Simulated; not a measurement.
Question: Valence configurations of Cn I (all share [Rn]). Method: Dirac Kohn-Sham, PBEsol, spin-unpolarised, spherical densities, finite nucleus; open shells fill j = l - 1/2 first; Fermi nuclear charge, rms radius 6.07 fm (estimated from 0.836 A^(1/3) + 0.57 fm); computed with a radial shooting solver on a logarithmic mesh with Libxc functionals. Order these by energy: 5f14 6d10 7s1.5 7p0.5; 5f14 6d9 7s2 7p1; 5f14 6d8 7s2 7p2; 5f12 6d10 7s2 7p2; 5f14 6d10 7s2; 5f14 6d9.5 7s2 7p0.5; 5f14 6d10 7s1 7p1; 5f14 6d9 7p3; 5f13 6d10 7s2 7p1; 5f14 6d9 7s1 7p2.

Answer: From the lowest, in eV above it: 5f14 6d10 7s2 0.000; 5f14 6d9.5 7s2 7p0.5 2.287; 5f14 6d10 7s1.5 7p0.5 3.357; 5f14 6d9 7s2 7p1 4.845; 5f14 6d10 7s1 7p1 6.765; 5f14 6d8 7s2 7p2 10.781; 5f14 6d9 7s1 7p2 12.029; 5f14 6d9 7p3 22.660; 5f13 6d10 7s2 7p1 70.246; 5f12 6d10 7s2 7p2 149.09. A standard periodic table (an extrapolation for this element) lists [Rn] 5f14 6d10 7s2 as the ground configuration; this level of theory agrees among the configurations tried. The energies are those of spherical spin-averaged densities, not of single terms.

Timing: 10 timed runs behind this needed 0.28 to 0.3 s of wall time each (median 0.3 s), on one thread of Arm Neoverse N1. The hosts were shared with other jobs, which can slow a run.
